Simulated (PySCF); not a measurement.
A made-up structure of CH3BF2, singlet:

```xyz
7
angstrom
F -1.2023 1.0381 -1.0621
B -0.0487 0.4597 -0.7718
C 0.0344 -0.3386 0.5737
F 1.2796 -0.9036 0.7871
H 0.8580 0.5770 -1.5438
H -0.7193 -1.1383 0.5898
H 0.3959 -0.4039 -1.3875
```

It is relaxed with PBE-D4/def2-SVP and then PBE0-D4/def2-TZVP (PySCF 2.14 with density fitting (its default auxiliary sets; JK sets also for MP2 and CCSD(T))). Atoms count as bonded within 1.22 times the sum of their covalent radii (H–H: 0.88 Å). The end point is not checked to be a true minimum.

Problem. Does its bonding change? (Judge from chemistry; the calculation decides.)

Solution. The calculation gives: Yes. Formed: C3–H7; broken: B2–H7.

Where it ends: The first stage lowers the energy by 3.41 eV in 27 steps. It ends as CH₃BF₂ ([F][BH][CH2][F]):
```csv
atom,x (Å),y (Å),z (Å)
F1,-1.1908,0.7974,-1.5015
B2,-0.0347,0.6612,-0.8732
C3,0.1607,-0.6259,-0.0014
F4,1.3961,-0.6708,0.6213
H5,0.7897,1.5180,-1.0050
H6,-0.6212,-0.6887,0.7683
H7,0.0498,-1.5259,-0.6226
```

Labels in which every atom is bracketed show which atoms are joined, not bond orders.

For scale, one of the runs: PBE0-D4/def2-TZVP relaxation, 142 basis functions, launched by `OMP_NUM_THREADS=2 python run.py`. The run took 18 s on 2 CPU threads of an AMD EPYC 9R45 (shared host), with 1.3 GiB of host memory at its peak.
